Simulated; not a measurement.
Consider the formal hydrolysis of a C–N bond: `NC[NH][AlH2]` + H₂O → `OC[NH][AlH2]` + NH₃.

Gas-phase electronic energies from the program, PBE0-D4/def2-TZVP geometries. CBS: MP2 limit from def2 TZ/QZ plus the TZ coupled-cluster correction, frozen cores. This one scheme is used for every species. DFT in def2-TZVPP. One conformer a species, not always the lowest.

| level | ΔE (kJ/mol) |
| --- | --- |
| PBE-D4 | -2.0 |
| r2SCAN0-D4 | -1.9 |
| r2SCAN | -4.3 |
| CAM-B3LYP | -4.8 |
| MP2/def2-SVP | -0.7 |
| SCS-MP2/def2-TZVPP | 0.3 |
| HF/def2-QZVPP | -5.0 |
| MP2/def2-QZVPP | 4.3 |

(1) What does CCSD(T)/CBS give? (An estimate is asked.)

(2) What do rigid-rotor, harmonic-oscillator terms from PBE0-D4/def2-TZVP frequencies (298.15 K, 1 bar) make of the CCSD(T)/CBS value? (Best estimate.)

Largest T1 diagnostic among the species: 0.012.

Answers

(1) Computed: +2.5 kJ/mol. The listed levels differ from it by -4.5, -4.4, -6.8, -7.3, -3.2, -2.2, -7.5, 1.8 kJ/mol.

(2) The calculation gave: ΔZPE = +1.4 kJ/mol, ΔH = +3.5 kJ/mol, ΔS = 0 J/(mol·K), ΔG = +3.4 kJ/mol.

At CCSD(T), def2-SVP lies −5.2 kJ/mol from the extrapolated value and def2-TZVPP −2.8 kJ/mol. In def2-TZVPP, CCSD(T) changes the Hartree–Fock value by +5.2 kJ/mol (the triples alone add +0.0 kJ/mol) and MP2 changes it by +8.0 kJ/mol. Leaving LDA and LC-ωPBE aside and taking each functional with its dispersion term where it has one, the values, not all of them listed here, spread over 5.1 kJ/mol, from B97M-V to PBE-QIDH.

CCSD(T)/CBS has its own doubt, a few kJ/mol and more with outer-core shells, so smaller differences from it don't rank the levels.

Wall times of runs on species here (3 to 11 atoms): PBE0-D4/def2-TZVPP single point (4 runs), 0.2 to 4.1 s each; LC-wPBE/def2-TZVPP single point (3 runs), 0.75 to 3.6 s each; PBE0-D4/def2-TZVP relaxation (4 runs), 0.8 to 29 s each; PBE0-D4/def2-TZVP vibrational analysis (4 runs), 0.8 s to 3.2 min each. They ran on 2 threads of various AMD EPYC and Arm Neoverse processors (where recorded). Some hosts were shared, so the times are rough. The program was a development build.
